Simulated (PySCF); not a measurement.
Molecule: 1-chloro-4-fluorobenzene (Fc1ccc(Cl)cc1, C$_{6}$H$_{4}$ClF).

Cartesian coordinates in Å; atom numbers follow the order of the lines, from 1:
```xyz
12

F    -2.001    0.221   -0.094
C    -0.674    0.147   -0.036
C     0.070    1.321    0.013
C     1.459    1.243    0.071
C     2.082   -0.005    0.079
Cl    3.810   -0.101    0.150
C     1.327   -1.177    0.030
C    -0.062   -1.101   -0.027
H    -0.445    2.283    0.006
H     2.064    2.150    0.110
H     1.831   -2.145    0.038
H    -0.677   -2.001   -0.066
```

Geometry PBE0-D3(BJ)/def2-SVP throughout; GIAO in PySCF 2.14.0 with density-fitted response routines, gas phase, one conformer, non-relativistic; equivalent atoms averaged; basis pcSseg-1.

(1) How do the absolute shieldings σ depend on the functional? (ppm; last column core-seconds on shared hosts with different chips, so compare them loosely; the GGAs took longer than the global hybrids here, which isn't the general rule, and the cause wasn't traced)

(2) Which nucleus moves most, in ppm?

Results:

(1) 
| functional | kind | F1 | C2 | C4/C7 | C5 | C3/C8 | Cl6 | H10/H11 | H9/H12 | core-s |
| --- | --- | --- | --- | --- | --- | --- | --- | --- | --- | --- |
| HF | Hartree–Fock | 343.5 | 23.1 | 50.9 | 52.1 | 67.9 | 805.9 | 24.01 | 24.35 | 7.3 |
| LDA | LDA | 267.8 | 7.1 | 42.3 | 36.0 | 56.4 | 663.3 | 23.52 | 23.83 | 16 |
| PBE | GGA | 267.5 | 12.4 | 46.9 | 41.3 | 60.8 | 678.2 | 23.99 | 24.30 | 20 |
| OPBE | GGA | 270.9 | 25.7 | 57.5 | 53.6 | 70.8 | 699.7 | 23.93 | 24.24 | 21 |
| KT2 | GGA | 276.0 | 23.7 | 57.7 | 52.5 | 71.5 | 703.8 | 24.13 | 24.41 | 21 |
| KT3 | GGA | 276.1 | 25.2 | 58.3 | 53.2 | 71.8 | 704.3 | 24.28 | 24.56 | 20 |
| PBE0 | global hybrid | 291.3 | 15.8 | 48.2 | 44.6 | 62.7 | 716.5 | 23.87 | 24.17 | 15 |
| mPW1PW91 | global hybrid | 292.1 | 14.9 | 47.3 | 43.6 | 61.7 | 714.8 | 23.93 | 24.23 | 14 |

(2) Cl6 (chlorine bonded to C): from 663.3 ppm with LDA to 805.9 ppm with HF. The smallest spread is 0.73 ppm, at H9/H12. Proton shifts span only some 12 ppm, so a few tenths of a ppm matter as much there as several ppm in carbon.
